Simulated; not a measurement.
Program: an electronic-structure code. Geometries: PBE0-D4/def2-TZVP. ΔE: electronic, gas phase. CBS: MP2 limit from def2 TZ/QZ plus the TZ coupled-cluster correction, frozen cores. This one scheme is used for every species. DFT in def2-TZVPP. Scalar relativity is left out up to krypton. Each species was taken in one conformer, which may not be the lowest.

`[SiH3]C[O][ZnH]` → `[SiH2]` + `C[O][ZnH]`  (silylene formation by 1,1-elimination)

Q: Is it downhill or uphill in electronic energy at CCSD(T)/CBS, and by how much? (Estimate.)

A: Computed: Uphill: ΔE = +222.8 kJ/mol.

Q: What do these levels give: PBE-D4, r2SCAN-D4, r2SCAN, PBE0, CCSD/def2-TZVPP, CCSD(T)/def2-TZVPP? (Estimate.)

A: The calculation gave: PBE-D4 230.7, r2SCAN-D4 245.1, r2SCAN 242.7, PBE0 227.5, CCSD/def2-TZVPP 208.7, CCSD(T)/def2-TZVPP 215.3 kJ/mol.

Largest T1 diagnostic among the species: 0.017.

The D4 term adds +15.1 kJ/mol with B3LYP and +8.0 kJ/mol with PBE0; it sums over pairs of atoms, weighted by their polarisabilities, and B3LYP, whose exchange is more repulsive, gets the larger term. From PBE to PBE0 (25 % exact exchange), in def2-TZVPP and without D4, ΔE moves by +6.1 kJ/mol. In def2-TZVPP, CCSD(T) changes the Hartree–Fock value by +22.6 kJ/mol (the triples alone add +6.6 kJ/mol) and MP2 by +40.0 kJ/mol.

B3LYP here is the variant with VWN-RPA as its local correlation; programs differ in this.

Wall times of runs on species here (3 to 7 atoms): CCSD(T)/def2-TZVPP single point, 0.35 s; PBE0-D4/def2-TZVP vibrational analysis (2 runs), 0.9 to 59 s each. They ran on 2 threads of AMD EPYC 7R13 (where recorded). Some hosts were shared, and the program was a development build.
